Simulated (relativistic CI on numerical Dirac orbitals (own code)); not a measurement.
**Rg LXXVII: q coefficients and field-shift factors**

Computed by Dirac-Coulomb-Breit CI, separate exchange-only KLI orbitals for each configuration, derivatives by finite differences, unscaled Slater integrals, QED left out (own radial code, finite nucleus).

Configurations in the expansion (outside the closed core [Ar] 3d10): 4s2 4p5, 4s2 4p4 4d, 4s 4p6, 4s2 4p3 4d2, 4s2 4p4 4f, 4s 4p5 4d, 4s2 4p3 4f2, 4s 4p5 4f. Levels of other configurations are missing.

With x = (α/α₀)² − 1 an excitation energy changes as ω = ω₀ + qx; K = 2q/ω₀ is the relative enhancement. Terms are leading LS components, so labels can repeat. The field-shift factor is F = δν/δ⟨r²⟩ for the transition from the lowest level.

Lowest level 4s2 4p5 2P°_3/2.

```csv
Level,ω₀ (cm⁻¹),q (cm⁻¹),K,F (GHz/fm²)
4s2 4p4 4d 2D_3/2,2385939,211200,0.177,481
4s2 4p4 4d 4D_5/2,2439435,220500,0.181,481
4s2 4p4 4d 4P_1/2,2445272,220400,0.18,443
4s2 4p4 4d 2F_7/2,2452071,208800,0.17,472
4s2 4p4 4d 2D_3/2,2586017,221600,0.171,488
4s2 4p4 4d 2F_7/2,3676985,1.565e+06,0.851,823
4s2 4p4 4d 4F_9/2,3687533,1.563e+06,0.848,818
4s2 4p4 4d 2P_1/2,3768790,1.584e+06,0.841,696
4s2 4p4 4d 2D_5/2,3885347,1.572e+06,0.809,851
4s2 4p4 4d 2P_3/2,3976581,1.588e+06,0.799,830
4s2 4p4 4d 2D_5/2,4025858,1.593e+06,0.792,801
4s2 4p3 4d2 4F°_3/2,4812601,458600,0.191,874
4s2 4p3 4d2 2F°_5/2,4869240,466600,0.192,853
```

At this charge energies of transitions that change n are usually good to better than 1 %, and those within a shell (Δn = 0) to a few per cent.
